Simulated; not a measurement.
Calculated with an electronic-structure code (gas phase, PBE0-D4/def2-TZVP geometries, no zero-point term in ΔE). CBS: MP2 limit from def2 TZ/QZ plus the TZ coupled-cluster correction, frozen cores. DFT in def2-TZVPP. B3LYP here is the variant with VWN-RPA as its local correlation; programs differ in this. For Ga, Se outer-core shells are correlated without core-valence functions, which leaves a few kJ/mol of doubt a bond. Scalar relativity is left out up to krypton. One conformer a species, not always the lowest.

`C=C(F)[SeH]` + `[F][GaH2]` → `[F][GaH][SeH]` + `C=CF`  (formal exchange of groups at the Se–C bond)

```tsv
level	ΔE (kJ/mol)	difference from CCSD(T)/CBS
PBE-D4	-146.0	10.9
BHLYP-D4	-160.8	-3.9
B2PLYP	-154.3	2.6
PBE	-147.6	9.3
BLYP	-149.0	7.9
r2SCAN	-152.8	4.1
B3LYP	-154.1	2.8
BHLYP	-160.9	-4.0
CAM-B3LYP	-151.7	5.2
LC-ωPBE	-149.9	7.0
RPA@PBE/def2-TZVPP	-146.4	10.5
MP2/def2-TZVPP	-152.7	4.2
CCSD/def2-TZVPP	-155.9	1.0
CCSD(T)/def2-TZVPP	-153.1	3.8
HF/def2-QZVPP	-168.1	-11.2
CCSD/CBS(def2)	-159.6	-2.7
CCSD(T)/CBS	-156.9	0
```

(1) What do rigid-rotor, harmonic-oscillator terms from PBE0-D4/def2-TZVP frequencies (298.15 K, 1 bar) make of the CCSD(T)/CBS value? (An estimate is asked.)

Largest T1 diagnostic among the species: 0.014.

## Answers

(1) Computed: ΔZPE = +10.6 kJ/mol, ΔH = -146.0 kJ/mol, ΔS = 10 J/(mol·K), ΔG = -149.0 kJ/mol.

From BLYP to BHLYP (50 % exact exchange), in def2-TZVPP and without D4, ΔE moves by −11.9 kJ/mol. Leaving LDA and LC-ωPBE aside and taking each functional with its dispersion term where it has one, the values, not all of them listed here, spread over 19.6 kJ/mol, from BHLYP-D4 to revPBE-D4. LDA lies +5.6 kJ/mol from PBE without D4.

CCSD(T)/CBS has its own doubt, a few kJ/mol and more with outer-core shells, so smaller differences from it don't rank the levels.

Wall-clock times of runs on species here (4 to 7 atoms): revPBE-D4/def2-TZVPP single point (4 runs), 0.9 to 1.2 s each; PBE0-D4/def2-TZVPP single point (4 runs), 1.1 to 2.5 s each; MP2/def2-QZVPP single point (2 runs), 5.5 to 12 s each; PBE0-D4/def2-TZVP vibrational analysis (4 runs), 27 to 61 s each. They ran on 2 to 4 threads (processor not recorded). The program was a development build.
